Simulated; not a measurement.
The numbers below are computed, except where a source is named.
The astatine ion At2+, configuration [Hg] 6p3.

Level of theory: scalar-relativistic Kohn-Sham, BP86, spin-polarised, spherical densities, finite nucleus; open shells are filled with parallel spins first (spin-orbit coupling, left out, can overturn this in heavy ions); Fermi nuclear charge, rms radius 5.5391 fm (a radial shooting solver on a logarithmic mesh with Libxc functionals).

Energy parts (eV):
total: -622089.72
kinetic: 710192.39
electron-nucleus: -1556694.86
Hartree: 235649.47
exchange-correlation: -11236.72

Orbitals (lengths in bohr, moments of r in powers of bohr; <r^-3> diverges for s and p1/2; r(max) is where P^2 peaks; r(90%) holds 90 % of the orbital's charge):
| orbital | occ. | eigenvalue (eV) | r(90%) | r(max) | <r^-3> |
|---|---|---|---|---|---|
| 1s up | 1 | -95887.10 | 0.0281 | 0.009302 | - |
| 1s down | 1 | -95887.04 | 0.0281 | 0.009302 | - |
| 2s up | 1 | -17400.64 | 0.100 | 0.05433 | - |
| 2s down | 1 | -17400.61 | 0.100 | 0.05433 | - |
| 2p up | 3 | -14809.06 | 0.0961 | 0.04555 | 34180 |
| 2p down | 3 | -14809.01 | 0.0961 | 0.04555 | 34180 |
| 3s up | 1 | -4260.355 | 0.243 | 0.1533 | - |
| 3s down | 1 | -4260.316 | 0.243 | 0.1533 | - |
| 3p up | 3 | -3524.652 | 0.252 | 0.1541 | 8040 |
| 3p down | 3 | -3524.608 | 0.252 | 0.1542 | 8040 |
| 3d up | 5 | -2806.594 | 0.237 | 0.1257 | 952.6 |
| 3d down | 5 | -2806.552 | 0.237 | 0.1257 | 952.6 |
| 4s up | 1 | -1018.056 | 0.520 | 0.3434 | - |
| 4s down | 1 | -1017.988 | 0.520 | 0.3434 | - |
| 4p up | 3 | -776.9941 | 0.562 | 0.3636 | 2018 |
| 4p down | 3 | -776.9228 | 0.562 | 0.3636 | 2018 |
| 4d up | 5 | -508.0059 | 0.603 | 0.3684 | 213.6 |
| 4d down | 5 | -507.9262 | 0.603 | 0.3684 | 213.7 |
| 4f up | 7 | -213.8068 | 0.657 | 0.3275 | 45.00 |
| 4f down | 7 | -213.7182 | 0.657 | 0.3275 | 45.01 |
| 5s up | 1 | -205.6082 | 1.12 | 0.7359 | - |
| 5s down | 1 | -205.4183 | 1.12 | 0.7360 | - |
| 5p up | 3 | -136.0433 | 1.28 | 0.8192 | 409.7 |
| 5p down | 3 | -135.8512 | 1.28 | 0.8194 | 409.9 |
| 5d up | 5 | -58.8145 | 1.67 | 0.9647 | 30.90 |
| 5d down | 5 | -58.3853 | 1.65 | 0.9638 | 31.29 |
| 6s up | 1 | -38.1339 | 2.71 | 1.701 | - |
| 6s down | 1 | -36.1866 | 2.69 | 1.679 | - |
| 6p up | 3 | -24.0937 | 3.37 | 2.075 | 51.48 |
| 6p down | 0 | -21.8568 | 3.43 | 2.059 | 51.89 |

The highest occupied level is 6p up at -24.094 eV. The spin density at the nucleus is -22.38 e/bohr^3 (1s -1.60, 2s 0.54, 3s 0.57, 4s 0.27, 5s 1.16, 6s -23.32).

The calculation behind this needed 0.36 s of wall time on one thread (processor not recorded).
